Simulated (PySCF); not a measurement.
Values are calculated unless marked as measured or tabulated.
**SiGeH6NO2**

The system: SiGeH6NO2, a small molecule (built as: Si site whose three back bonds go to OGeH3, OH, H; end group NH); neutral, doublet. The structure, one conformer, was relaxed in the gas phase by PBE0-D3(BJ)/def2-SVP. No frequency run checks that it is a minimum.

SMILES: [NH][SiH](O)[O][GeH3]

```xyz
11

Si   -1.105    0.309    0.273
O     0.460    0.809    0.208
Ge    1.987   -0.119    0.135
O    -1.051   -1.345    0.412
N    -2.079    0.682   -1.136
H    -1.790    0.963    1.422
H     3.086    0.948    0.019
H     2.135   -0.940    1.425
H     1.962   -1.026   -1.107
H    -1.784   -1.827    0.018
H    -1.787    1.517   -1.658
```
Atoms count from 1 in this order.

EPR values by unrestricted B3LYP, IGLO-III on N O Si, def2-TZVP-core on Ge, pcH-1 on H (-core: s and p functions uncontracted, three tight s functions added).

(1) Predict g and the largest hyperfine couplings. Where does the spin sit?

(2) How do the isotropic couplings move with BHandHLYP?

Results:

(1) g = 2.0022, 2.0037, 2.0097. The spin sits on N5 (100 %, bonded to 1 Si + 1 H) by Mulliken populations.
```tsv
atom	isotope	isotropic (MHz)	dipolar, principal values (MHz)
N5	14N	27.0	-41.3, -40.7, 82.0
H11	1H	-57.4	-51.0, -8.0, 59.1
H6	1H	61.2	-4.9, -1.5, 6.4
Si1	29Si	37.7	-2.0, 0.3, 1.7
O4	17O	-2.8	-4.9, 2.3, 2.6
H10	1H	-1.0	-3.8, -2.3, 6.2
```

(2) N5 27.0 to 35.7 MHz, H11 -57.4 to -66.1 MHz, H6 61.2 to 50.6 MHz, Si1 37.7 to 44.5 MHz.

Hyperfine couplings lack scalar relativity, which matters from Cu on.

Run times: of two timed runs behind this (inputs of 11 atoms), the shorter took 2.7 min of wall time and the longer 2.9 min, on one thread of Arm Neoverse V2. The hosts were shared, so the times are rough.
